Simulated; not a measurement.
Z-matrix (Å, degrees):
```
Si
N 1 1.748
Si 1 2.343 2 105.9
C 1 1.876 2 114.5 3 -123.0
H 1 1.489 2 106.0 3 116.2
C 2 1.257 1 125.3 3 115.7
H 3 1.490 1 110.2 2 177.9
H 3 1.487 1 111.5 2 57.3
H 3 1.490 1 109.9 2 -63.3
H 4 1.093 1 111.8 2 62.6
H 4 1.093 1 111.2 2 -58.7
H 4 1.093 1 109.8 2 -177.9
H 6 1.102 2 124.5 1 1.4
H 6 1.097 2 120.3 1 -178.7
```

Charge 0, multiplicity 1.

Problem. List the ωB97M-V/def2-TZVPP orbital energies in eV. (An estimate is asked.)

Solution. Computed: Occupied: -1806.93, -1806.58, -394.39, -283.02, -281.12, -147.98, -147.71, -102.11, -102.09, -102.08, -101.81, -101.81, -101.80, -27.94, -22.49, -20.11, -17.98, -16.77, -15.51, -14.25, -14.09, -13.59, -12.62, -12.06, -11.89, -11.38, -9.84, -9.41. Lowest empty: 1.19, 1.93, 2.21, 2.71, 3.07, 3.21, 3.57, 3.99.

Wall-clock time of a run on this molecule (14 atoms): wB97M-V/def2-TZVPP single point, 26 s. It ran on 4 threads of Arm Neoverse N1. The host was shared with other jobs. The program was a development build.
